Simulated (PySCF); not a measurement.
Dipole moment of molecules with a metal or metalloid centre, at PBE and at PBE0.

Values in D, from PySCF. Where two bases are given, the first is that of PBE. PBE0 is a level with its own limits.

```tsv
system	basis	PBE	PBE0	PBE − PBE0
Sn(Me)(OH)2(OMe) singlet	def2-TZVP	1.08	1.17	-0.09
Al(H)2(OH) singlet	def2-TZVP	1.18	1.12	0.06
N[SiH2][SiH2]F singlet	def2-TZVP	1.48	1.47	0.01
B(Me)(OH)2 singlet	def2-TZVP	2.59	2.75	-0.15
CO[Si](C)(OC)[Si](O)(O)O singlet	def2-SVP	1.44	1.44	0.00
Si(Me)(NH2)3 singlet	def2-TZVP	0.81	0.84	-0.03
Ga(F)3(NH3) singlet	def2-TZVP	6.38	6.49	-0.11
Al(OMe)2(NH2) singlet	def2-TZVP	0.27	0.39	-0.12
Mg(Br)(NH2) singlet	def2-TZVP	2.26	2.30	-0.04
Ge(Br)(Et)2(Vi) singlet	def2-SVP	2.53	2.69	-0.16
Ge(Et)(Vi)(OH)2 singlet	def2-SVP	0.35	0.47	-0.12
C[SiH2][SiH2][SiH2]N singlet	def2-TZVP	1.44	1.44	0.00
Si(H)(Me)(OMe)2 singlet	def2-TZVP	1.10	1.11	-0.01
Sn(F)(Br)(Me)2 singlet	def2-TZVP	3.87	4.02	-0.15
Si(F)(OH)2(SiH3) singlet	def2-TZVP	1.38	1.38	0.00
Cd(NH2)(SiH3) singlet	def2-TZVP	0.96	0.98	-0.02
Te(Et)(NH2) singlet	def2-TZVP	2.16	2.26	-0.10
Se(Cl)(OH) singlet	def2-TZVP	1.86	1.90	-0.04
Ge(F)2(OH)(NH2) singlet	def2-TZVP	1.97	2.03	-0.06
B(H)3 singlet	def2-TZVP	0.00	0.00	0.00
Ta(O)(Cl)3 singlet	def2-TZVP	1.51	1.62	-0.11
Si(Me)(Et)(OH)2 singlet	def2-TZVP	0.58	0.56	0.02
Si(H)(Me)(Vi)(NH2) singlet	def2-TZVP	1.05	1.09	-0.04
C[Si](C)([O][GeH3])[O][GeH3] singlet	def2-SVP	1.47	1.60	-0.13
```

The mean difference from PBE0 is -0.06 D (median -0.04) and the mean absolute one 0.07 D (median 0.05); PBE lies above in 5 and below in 19 of 24 cases. It is closest for B(H)3 singlet (0.00), C[SiH2][SiH2][SiH2]N singlet (0.00), Si(F)(OH)2(SiH3) singlet (0.00) and furthest off for Ge(Br)(Et)2(Vi) singlet (-0.16), B(Me)(OH)2 singlet (-0.15), Sn(F)(Br)(Me)2 singlet (-0.15).
